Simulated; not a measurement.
Ideal-gas functions of CH₄ClOSbSi, SMILES `O[Si@H]1[SbH][C@@H]1Cl` at 298.15 K and 1 bar, from a frequency run at PBE0-D4/def2-TZVP.

Molar mass 217.34 g/mol, point group C1 (symmetry number 1), electronic degeneracy 1, moments of inertia 291.443, 385.34, 639.025 u Å². Harmonic wavenumbers (cm⁻¹, unscaled): 120, 148, 157, 178, 242, 336, 397, 466, 554, 597, 686, 775, 828, 847, 879, 962, 1190, 1953, 2243, 3146, 3895.

Use S(trans) = R[1.5 ln M + 2.5 ln T − 1.1517]; rotational temperatures θ = 24.2544 K / I; S(rot) = R[ln(√π/σ · √(T³/θAθBθC)) + 1.5]; for each mode x = 1.438777 ν̃/T, S = R[x/(eˣ − 1) − ln(1 − e⁻ˣ)] and H = RT x/(eˣ − 1); 1 cm⁻¹ = 0.0119627 kJ/mol; R = 8.31446 J/(mol·K).

By hand: the entropy, in J/(mol·K).

Translation 176.0. Rotation: θ = 0.0832, 0.0629, 0.038 K, giving 123.7. Vibration, mode by mode: 12.97, 11.29, 10.82, 9.83, 7.48, 5.15, 4.07, 3.13, 2.24, 1.90, 1.35, 0.96, 0.78, 0.72, 0.64, 0.46, 0.18, 0.01, 0.00, 0.00, 0.00, in all 74.0. Electronic 0.0. Sum 373.7 J/(mol·K).

By hand: H − E and G − E in kJ/mol, counted from the electronic energy.

Zero-point energy ½ × 20599 × 0.0119627 = 123.2; thermal vibration 12.6; translation, rotation and pV give 4 RT = 9.9. H − E = 145.7 kJ/mol, and G − E = 145.7 − 298.15 × 373.7/1000 = 34.3 kJ/mol.

Vibration gives 20 % of the entropy, 24.3 J/(mol·K) of it from the modes under 150 cm⁻¹: soft modes count most, and the harmonic formula is weakest for them. The sum counts one conformer and one mirror image; others add a mixing term.

Wall-clock times of runs on this molecule (9 atoms): PBE0-D4/def2-TZVP relaxation, 45 s; PBE0-D4/def2-TZVP vibrational analysis, 2.5 min. They ran on 4 threads (processor not recorded). The program was a development build.
